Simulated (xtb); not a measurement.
xtb input (GFN2-xTB):

```bash
xtb mol.xyz --gfn 2 --ohess tight --chrg 1 --uhf 0
```
mol.xyz:
```
3

Sc     0.46744282    -0.00918975    -0.05683234
F     -0.44088771     1.22000936    -1.01683863
F     -0.06809991    -1.26680007     1.05673260
```

Output:

```
           -------------------------------------------------
          |                Calculation Setup                |
           -------------------------------------------------

           -------------------------------------------------
          |                 G F N 2 - x T B                 |
           -------------------------------------------------

        Reference                      10.1021/acs.jctc.8b01176
      * Hamiltonian:
        H0-scaling (s, p, d)           1.850000    2.230000    2.230000
        zeta-weighting                 0.500000
      * Dispersion:
        s8                             2.700000
        a1                             0.520000
        a2                             5.000000
        s9                             5.000000
      * Repulsion:
        kExp                           1.500000    1.000000
        rExp                           1.000000
      * Coulomb:
        alpha                          2.000000
        third order                    shell-resolved
        anisotropic                    true
        a3                             3.000000
        a5                             4.000000
        cn-shift                       1.200000
        cn-exp                         4.000000
        max-rad                        5.000000

          ...................................................
          :                      SETUP                      :
          :.................................................:
          :  # basis functions                  18          :
          :  # atomic orbitals                  17          :
          :  # shells                            7          :
          :  # electrons                        16          :
          :  max. iterations                   250          :
          :  Hamiltonian                  GFN2-xTB          :
          :  restarted?                      false          :
          :  GBSA solvation                  false          :
          :  PC potential                    false          :
          :  electronic temp.          300.0000000     K    :
          :  accuracy                    1.0000000          :
          :  -> integral cutoff          0.2500000E+02      :
          :  -> integral neglect         0.1000000E-07      :
          :  -> SCF convergence          0.1000000E-05 Eh   :
          :  -> wf. convergence          0.1000000E-03 e    :
          :  Broyden damping             0.4000000          :
          :  net charge                          1          :
          :  unpaired electrons                  0          :
          ...................................................

 iter      E             dE          RMSdq      gap      omega  full diag
   1     -9.8524556 -0.985246E+01  0.198E+01    1.10       0.0  T
   2    -10.0329327 -0.180477E+00  0.161E+01    4.82       1.0  T
   3    -10.0843482 -0.514155E-01  0.119E+01    2.98       1.0  T
   4    -10.0773419  0.700633E-02  0.547E+00    2.62       1.0  T
   5    -10.0846424 -0.730045E-02  0.147E+00    3.31       1.0  T
   6    -10.0850829 -0.440487E-03  0.579E-01    3.23       1.0  T
[...]
 q only:        1.298       0.021      -0.177
   full:        2.102       0.054      -0.277       5.392
molecular quadrupole (traceless):
                xx          xy          yy          xz          yz          zz
 q only:        2.343       0.372      -1.580      -0.519       2.156      -0.763
  q+dip:        3.814       0.516      -2.453      -0.830       2.828      -1.361
   full:        5.333       1.120      -3.891      -1.201       6.610      -1.442

           -------------------------------------------------
          |                Geometry Summary                 |
           -------------------------------------------------

      molecular mass/u    :       82.9527146
   center of mass at/Å    :        0.1347949      -0.0124660      -0.0242257
  moments of inertia/u·Å² :        0.1063618E+02   0.9948053E+02   0.1101167E+03
rotational constants/cm⁻¹ :        0.1584933E+01   0.1694566E+00   0.1530888E+00

 * 2 selected distances

     #   Z          #   Z                                           value/Å
     1  21 Sc       2   9 F                                       1.7712498 (max)
     1  21 Sc       3   9 F                                       1.7697349 (min)

 * 1 distinct bonds (by element types)

   Z      Z             #   av. dist./Å        max./Å        min./Å
   9 F   21 Sc          2     1.7704923     1.7712498     1.7697349

           -------------------------------------------------
          |               Frequency Printout                |
           -------------------------------------------------
 projected vibrational frequencies (cm⁻¹)
eigval :       -0.00    -0.00     0.00     0.00     0.00     0.00
eigval :       81.26   480.29   598.50
 reduced masses (amu)
   1: 37.24   2: 27.09   3: 33.50   4: 21.75   5: 19.51   6: 30.15   7: 27.78   8: 22.11
   9: 29.74
 IR intensities (km·mol⁻¹)
   1: 60.61   2: 19.28   3: 19.69   4:  6.89   5:  8.10   6: 18.45   7: 56.92   8:  2.28
   9: 48.14
 Raman intensities (Ä⁴*amu⁻¹)
   1:  0.00   2:  0.00   3:  0.00   4:  0.00   5:  0.00   6:  0.00   7:  0.00   8:  0.00
   9:  0.00
 output can be read by thermo (or use thermo option).
 writing <g98.out> molden fake output.
 recommended (thermochemical) frequency scaling factor: 1.0
           -------------------------------------------------
          |             Thermodynamic Functions             |
           -------------------------------------------------

c2v symmetry found (for desy threshold:  0.10E+00) used in thermo

          ...................................................
          :                      SETUP                      :
          :.................................................:
          :  # frequencies                           3      :
          :  # imaginary freq.                       0      :
          :  linear?                             false      :
          :  only rotor calc.                    false      :
          :  symmetry                              c2v      :
          :  rotational number                       2      :
          :  scaling factor                  1.0000000      :
          :  rotor cutoff                   50.0000000 cm⁻¹ :
          :  imag. cutoff                  -20.0000000 cm⁻¹ :
          :.................................................:

    mode    ω/cm⁻¹     T·S(HO)/kcal·mol⁻¹    T·S(FR)/kcal·mol⁻¹   T·S(vib)
   ------------------------------------------------------------------------
       1     81.26    -1.15093 ( 87.46%)    -0.91186 ( 12.54%)    -1.12095
   ------------------------------------------------------------------------

   temp. (K)  partition function   enthalpy   heat capacity  entropy
                                   cal/mol     cal/K/mol   cal/K/mol   J/K/mol
Note: The following floating-point exceptions are signalling: IEEE_DENORMAL
normal termination of xtb
 298.15  VIB   3.62                  734.843      4.169      4.921
         ROT  0.130E+05              888.752      2.981     21.811
         INT  0.472E+05             1623.596      7.150     26.733
         TR   0.731E+27             1481.254      4.968     39.143
         TOT                        3104.8495    12.1184    65.8760   275.6250

       T/K    H(0)-H(T)+PV         H(T)/Eh          T*S/Eh         G(T)/Eh
   ------------------------------------------------------------------------
    298.15    0.494789E-02    0.759068E-02    0.312998E-01   -0.237091E-01
   ------------------------------------------------------------------------

         :::::::::::::::::::::::::::::::::::::::::::::::::::::
         ::                  THERMODYNAMIC                  ::
         :::::::::::::::::::::::::::::::::::::::::::::::::::::
         :: total free energy         -10.086483031429 Eh   ::
         ::.................................................::
         :: total energy              -10.062773910681 Eh   ::
         :: zero point energy           0.002642782928 Eh   ::
         :: G(RRHO) w/o ZPVE           -0.026351903677 Eh   ::
         :: G(RRHO) contrib.           -0.023709120749 Eh   ::
         :::::::::::::::::::::::::::::::::::::::::::::::::::::

optimized geometry written to: xtbopt.xyz

           -------------------------------------------------
          | TOTAL ENERGY              -10.062773910681 Eh   |
          | TOTAL ENTHALPY            -10.055183235198 Eh   |
          | TOTAL FREE ENERGY         -10.086483031429 Eh   |
          | GRADIENT NORM               0.000572964808 Eh/α |
          | HOMO-LUMO GAP               3.196303922694 eV   |
           -------------------------------------------------

------------------------------------------------------------------------
------------------------------------------------------------------------
 total:
 SCF:
 ANC optimizer:
 analytical hessian:
```

The spin state was set by rule; other spins were not relaxed.
